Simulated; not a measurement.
Reactions of C5H13AlS (`CC(C)[S][Al]([CH3])[CH3]`).

Computed with an electronic-structure code on PBE0-D4/def2-TZVP structures; ΔE is electronic, products minus reactants. CCSD(T)/CBS is the MP2 limit (def2-TZVPP, def2-QZVPP) plus CCSD(T) − MP2 in def2-TZVPP, frozen cores. Each species was taken in one conformer, which may not be the lowest.

Q: Order these by ΔE at CCSD(T)/CBS, lowest first. (Estimate.)
A. `CC(C)[S][Al]([CH3])[CH3]` + `CB[SiH3]` → `[CH3][Al]([CH3])[BH][SiH3]` + `CSC(C)C`
B. `CC(C)[S][Al]([CH3])[CH3]` + `C#C[SiH3]` → `C#[C][Al]([CH3])[CH3]` + `CC(C)S[SiH3]`
C. `CC(C)[S][Al]([CH3])[CH3]` + `[SiH3][AlH][Cl]` → `[CH3][Al]([CH3])[AlH][Cl]` + `CC(C)S[SiH3]`
D. `CC(C)[S][Al]([CH3])[CH3]` + `O=C/C=C\O` → `[CH3][Al-]1([CH3])[O]C=CC=[O+]1` + `CC(C)S`
E. `CC(C)[S][Al]([CH3])[CH3]` + `CCCO` → `[CH3][Al]([CH3])[CH2]O` + `CCSC(C)C`

A: D (-139.6 kJ/mol), B (+31.1 kJ/mol), C (+66.8 kJ/mol), E (+162.5 kJ/mol), A (+193.7 kJ/mol).

Largest T1 diagnostic: 0.018, for `O=C/C=C\O`.

Wall times of runs on species here: PBE0-D4/def2-TZVP vibrational analysis (9 runs), 29 s to 4.5 min each. They ran on 2 to 4 threads of Arm Neoverse V1 or Intel Xeon Platinum 8259CL (where recorded). Some shared hosts; development build.
